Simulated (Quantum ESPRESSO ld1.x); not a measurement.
Input file for ld1.x (Quantum ESPRESSO 7.5):

```
 &input
    atom='Ac',
    iswitch=1,
    rel=1,
    dft='BLYP',
    config='[Rn] 7s1',
    verbosity='high',
    prefix='ld1',
    max_out_wfc=37,
    file_charge='ld1.rho',
 /
```

Command: `OMP_NUM_THREADS=1 ld1.x < ld1.in > ld1.out`

It prints:

```
     Program LD1 v.7.5 starts

     --------------------------- All-electron run ----------------------------

     scalar relativistic calculation

     atomic number is 89.00
     dft =BLYP   lsd =0 sic =0 latt =0  beta=0.20 tr2=1.0E-14
     Exchange-correlation= BLYP
                           (   1   3   1   3   0   0   0)
     mesh =2137 r(mesh) =  99.42103 a.u. xmin = -8.00 dx = 0.00800
     1 Ry =  13.60569312 eV, c = 137.03599908

     n l     nl                  e(Ry)          e(Ha)          e(eV)
     1 0     1S 1( 2.00)   -7875.228819117   -3937.614409558-107147.9465863
     2 0     2S 1( 2.00)   -1454.665566146    -727.332783073 -19791.7332896
     2 1     2P 1( 6.00)   -1221.116995722    -610.558497861 -16614.1431111
     3 0     3S 1( 2.00)    -363.500233141    -181.750116570  -4945.6726223
     3 1     3P 1( 6.00)    -298.132877742    -149.066438871  -4056.3044444
     4 0     4S 1( 2.00)     -91.070861173     -45.535430586  -1239.0821896
     4 1     4P 1( 6.00)     -69.702869761     -34.851434881   -948.3558558
     3 2     3D 1(10.00)    -238.676410160    -119.338205080  -3247.3579923
     5 0     5S 1( 2.00)     -20.338437247     -10.169218623   -276.7185358
     5 1     5P 1( 6.00)     -13.890185784      -6.945092892   -188.9856052
     4 2     4D 1(10.00)     -47.266849718     -23.633424859   -643.0982521
     6 0     6S 1( 2.00)      -3.996367048      -1.998183524    -54.3733437
     5 2     5D 1(10.00)      -6.906852434      -3.453426217    -93.9725147
     4 3     4F 1(14.00)     -23.126854571     -11.563427286   -314.6568862
     6 1     6P 1( 6.00)      -2.468485799      -1.234242899    -33.5854603
     7 0     7S 1( 1.00)      -1.080576703      -0.540288351    -14.7019950

     final scf error:  1.1E-15 reached in  26 iterations

     Etot =  -51408.943636 Ry,  -25704.471818 Ha, -699454.310884 eV

     Ekin =   59739.155646 Ry,   29869.577823 Ha,  812792.619148 eV
     Encl = -129436.041527 Ry,  -64718.020763 Ha,-1761067.060070 eV
     Eh   =   19179.110000 Ry,    9589.555000 Ha,  260945.085032 eV
     Exc  =    -891.167755 Ry,    -445.583877 Ha,  -12124.954994 eV

     normalization and overlap integrals

     s(1S/1S) =  1.000000  <r> =   0.0143  <r2> =    0.0003  r(max) =   0.0086
     s(1S/2S) = -0.049922
     s(1S/3S) = -0.021858
     s(1S/4S) = -0.011037
     s(1S/5S) = -0.005422
     s(1S/6S) = -0.002394
     s(1S/7S) = -0.000994
     s(2S/2S) =  1.000000  <r> =   0.0602  <r2> =    0.0043  r(max) =   0.0506
     s(2S/3S) = -0.014314
     s(2S/4S) = -0.006874
     s(2S/5S) = -0.003338
     s(2S/6S) = -0.001470
     s(2S/7S) = -0.000610
     s(2P/2P) =  1.000000  <r> =   0.0556  <r2> =    0.0038  r(max) =   0.0431
     s(2P/3P) = -0.010882
     s(2P/4P) = -0.004977
     s(2P/5P) = -0.002300
     s(2P/6P) = -0.000917
     s(3S/3S) =  1.000000  <r> =   0.1552  <r2> =    0.0276  r(max) =   0.1430
     s(3S/4S) = -0.005089
     s(3S/5S) = -0.002377
     s(3S/6S) = -0.001038
     s(3S/7S) = -0.000430
     s(3P/3P) =  1.000000  <r> =   0.1588  <r2> =    0.0293  r(max) =   0.1453
     s(3P/4P) = -0.004201
     s(3P/5P) = -0.001868
     s(3P/6P) = -0.000739
     s(4S/4S) =  1.000000  <r> =   0.3376  <r2> =    0.1286  r(max) =   0.3209
     s(4S/5S) = -0.001723
     s(4S/6S) = -0.000734
     s(4S/7S) = -0.000303
     s(4P/4P) =  1.000000  <r> =   0.3625  <r2> =    0.1492  r(max) =   0.3421
     s(4P/5P) = -0.001384
     s(4P/6P) = -0.000535
     s(3D/3D) =  1.000000  <r> =   0.1442  <r2> =    0.0243  r(max) =   0.1190
     s(3D/4D) = -0.003087
     s(3D/5D) = -0.001196
     s(5S/5S) =  1.000000  <r> =   0.7137  <r2> =    0.5692  r(max) =   0.6753
     s(5S/6S) = -0.000474
     s(5S/7S) = -0.000193
     s(5P/5P) =  1.000000  <r> =   0.8046  <r2> =    0.7265  r(max) =   0.7493
     s(5P/6P) = -0.000337
     s(4D/4D) =  1.000000  <r> =   0.3774  <r2> =    0.1639  r(max) =   0.3449
     s(4D/5D) = -0.000985
     s(6S/6S) =  1.000000  <r> =   1.5913  <r2> =    2.8260  r(max) =   1.4555
     s(6S/7S) = -0.000105
     s(5D/5D) =  1.000000  <r> =   0.9607  <r2> =    1.0494  r(max) =   0.8584
     s(4F/4F) =  1.000000  <r> =   0.3788  <r2> =    0.1688  r(max) =   0.3010
     s(6P/6P) =  1.000000  <r> =   1.9449  <r2> =    4.2430  r(max) =   1.7356
     s(7S/7S) =  1.000000  <r> =   3.7003  <r2> =   15.2102  r(max) =   3.3986

     ------------------------ End of All-electron run ------------------------
```

Run on one thread of a shared host, so times are rough (Intel(R) Xeon(R) Processor @ 2.60GHz): 0.73 s of CPU time, 0.75 s wall, 26 iterations on 2137 mesh points.
